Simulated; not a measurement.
A set of 12 reactions (substitution), with CCSD(T)/CBS values in kJ/mol:

```json
{"reaction": "`CCCC(C)CC` + `[CH3][GaH][NH2]` → `C[NH][GaH][CH3]` + `CCCCCC`", "ΔE": "48.6"}
{"reaction": "`C=C(C)C(N)=O` + `CC[SeH]` → `CC[Se]C` + `C=CC(N)=O`", "ΔE": "12.1"}
{"reaction": "`BCC[SiH2]Cl` + HBr → `BCBr` + `C[SiH2]Cl`", "ΔE": "-16.8"}
{"reaction": "`NC[SiH2]N` + `BNC` → `BN(C)CN` + `N[SiH3]`", "ΔE": "36.3"}
{"reaction": "`N=C[SiH2][SeH]` + `C[SeH]` → `C[Se]C=N` + `[SiH3][SeH]`", "ΔE": "10.7"}
{"reaction": "`C=CCOC(C)=O` + HCl → `C=CCCl` + `CC(=O)O`", "ΔE": "-15.4"}
{"reaction": "`CC(C)Br` + `[NH2][GeH2][Cl]` → `C[NH][GeH2][Cl]` + `CCBr`", "ΔE": "50.5"}
{"reaction": "`CC1CC=CC1` + `O[SiH2]N[SiH2]Cl` → `CO[SiH2]N[SiH2]Cl` + `C1=CCCC1`", "ΔE": "61.1"}
{"reaction": "`C=CS[SiH2]C` + `[OH][Ge][OH]` → `C[O][Ge][OH]` + `C=CS[SiH3]`", "ΔE": "95.2"}
{"reaction": "`[BH2][GaH][SiH2]C` + `[OH][In]([F])[SH]` → `C[O][In]([F])[SH]` + `[BH2][GaH][SiH3]`", "ΔE": "100.2"}
{"reaction": "`CN1C=C1` + `O[SiH2][SeH]` → `CO[SiH2][SeH]` + `C1=CN1`", "ΔE": "40.5"}
{"reaction": "`C=C(C)I` + H₂Se → `C=C(C)[SeH]` + HI", "ΔE": "0.7"}
```

Isolated molecules relaxed with PBE0-D4/def2-TZVP; ΔE leaves out vibrations. CBS: MP2 limit from def2 TZ/QZ plus the TZ coupled-cluster correction, frozen cores. This one scheme is used for every species. DFT in def2-TZVPP. B3LYP here is the variant with VWN-RPA as its local correlation; programs differ in this. Elements past krypton have def2 core potentials. For Br, Ga, Ge, I, In, Se outer-core shells are correlated without core-valence functions, which leaves a few kJ/mol of doubt a bond. Scalar relativity is left out up to krypton. Each species was taken in one conformer, which may not be the lowest. Close contacts that the SMILES don't draw, and that count in the energies: Br···B 2.32 Å in `BCBr`.

(1) Give the mean, mean absolute and largest difference (level minus CCSD(T)/CBS, kJ/mol) for: PBE0-D4, B3LYP-D4, ωB97X-V, ωB97M-V, PBE, PBE0, HF/def2-TZVPP, MP2/def2-TZVPP, CCSD/def2-TZVPP, CCSD(T)/def2-TZVPP, HF/def2-QZVPP, MP2/def2-QZVPP, MP2/CBS(def2), CCSD/CBS(def2). (Best estimate.)

The largest T1 diagnostic in the set is 0.016, for `C[O][In]([F])[SH]` (customary mark 0.02).

CCSD(T)/CBS is a level of theory with its own doubt, and the functionals carry their triple-zeta basis error, so these figures describe this set and don't rank the functionals.

## Answers

(1) The program gave:
| level | mean | mean absolute | largest |
| --- | --- | --- | --- |
| PBE0-D4 | -2.2 | 2.7 | -5.5 |
| B3LYP-D4 | -4.3 | 4.7 | -11.8 |
| ωB97X-V | -2.5 | 4.0 | -7.6 |
| ωB97M-V | -0.8 | 1.9 | -4.5 |
| PBE | -4.9 | 5.0 | -11.1 |
| PBE0 | -2.9 | 3.3 | -6.7 |
| HF/def2-TZVPP | -4.6 | 7.9 | -15.9 |
| MP2/def2-TZVPP | 0.5 | 3.0 | -6.1 |
| CCSD/def2-TZVPP | -1.5 | 3.0 | -5.5 |
| CCSD(T)/def2-TZVPP | -1.6 | 2.6 | -4.5 |
| HF/def2-QZVPP | -4.6 | 8.0 | -16.4 |
| MP2/def2-QZVPP | 1.4 | 3.5 | 6.7 |
| MP2/CBS(def2) | 2.1 | 4.4 | 8.5 |
| CCSD/CBS(def2) | 0.2 | 1.2 | 4.0 |

Wall times of runs on species here (2 to 23 atoms): PBE0-D4/def2-TZVPP single point (48 runs), 0.2 to 4.1 s each on 2 to 4 threads, plus one NVIDIA H100 GPU for 5 of the runs; wB97X-V/def2-TZVPP single point (48 runs), 0.6 to 12 s each on 2 to 4 threads, plus one NVIDIA H100 GPU for 5 of the runs; CCSD(T)/def2-QZVPP single point (7 runs), 0.95 to 49 s each on 2 to 4 threads, plus one NVIDIA H100 GPU for 2 of the runs; wB97M-V/def2-TZVPP single point (48 runs), 0.8 to 16 s each on 2 to 4 threads, plus one NVIDIA H100 GPU for 5 of the runs; PBE0-D4/def2-TZVP relaxation (48 runs), 0.65 s to 2 min each on 2 to 4 threads, plus one NVIDIA H100 GPU for 5 of the runs; PBE0-D4/def2-TZVP vibrational analysis (36 runs), 1.5 s to 8.7 min each on 2 to 4 threads, plus one NVIDIA H100 GPU for one of the runs. They ran on various AMD EPYC, Arm Neoverse and Intel Xeon processors (where recorded). Some hosts and some GPUs were shared with other jobs. The program was a development build.
